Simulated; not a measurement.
The numbers below are computed, except where a source is named.
Neutral erbium, configuration [Xe] 4f12 6s2. Level of theory: scalar-relativistic Kohn-Sham, r2SCAN, spin-polarised, spherical densities, finite nucleus; open shells are filled with parallel spins first (spin-orbit coupling, left out, can overturn this in heavy ions); meta-GGA in the generalised Kohn-Sham scheme; Fermi nuclear charge, rms radius 5.2516 fm (a radial shooting solver on a logarithmic mesh with Libxc functionals).

Radial electron density D(r) = 4 pi r^2 rho(r):

r (bohr)  D(r) (e/bohr)   spin D(r)
0.002579          22.22    0.000107
0.003003          27.30    0.000130
0.003524          33.57    0.000158
0.004102          40.38    0.000188
0.004814          48.37    0.000221
0.005604          56.54    0.000253
0.006524          64.96    0.000284
0.007656          73.59    0.000311
0.008913          80.94    0.000329
0.01046           87.05    0.000337
0.01218           90.64    0.000333
0.01429           91.68    0.000319
0.01664           90.10    0.000305
0.01952           86.57    0.000307
0.02273           82.95    0.000342
0.02667           81.06    0.000429
0.03105           83.11    0.000554
0.03644           90.40    0.000674
0.04242           101.3    0.000672
0.04938           113.0    0.000422
0.05795           121.4   -0.000143
0.06746           121.6   -0.000604
0.07917           113.2    0.000419
0.09216           101.5     0.00600
0.1082            93.16      0.0234
0.1259            94.46      0.0619
0.1478            103.4       0.143
0.172             109.7       0.281
0.2019            103.4       0.515
0.235             84.48       0.839
0.2736            62.84        1.27
0.321             50.45        1.78
0.3737            52.10        2.28
0.4386            58.92        2.63
0.5106            59.24        2.74
0.5992            49.74        2.57
0.6975            36.51        2.23
0.8186            24.82        1.78
0.9529            18.10        1.33
1.118             14.14       0.888
1.302             11.20       0.540
1.528             8.011       0.272
1.779             5.161       0.116
2.07              2.990      0.0402
2.43              1.634      0.0107
2.829             1.040     0.00280
3.319            0.7879   -0.000323
3.864            0.6445    -0.00304
4.535            0.4769    -0.00556
5.279            0.3063    -0.00588
6.195            0.1566    -0.00437
7.212           0.06617    -0.00246
8.464           0.02053    -0.00101
9.853          0.005132   -0.000343
11.56         0.0008717  -0.0000817
13.46         0.0001171  -0.0000127

D(r) has 4 maxima, at r = 0.0140, 0.0628, 0.175, 0.475 bohr, and minima at 0.0269, 0.114, 0.337 bohr, inside which lie 1.93, 11.13, 29.54 electrons.

Time and hardware: the run behind this needed 1.1 s of wall time on one thread (processor not recorded).
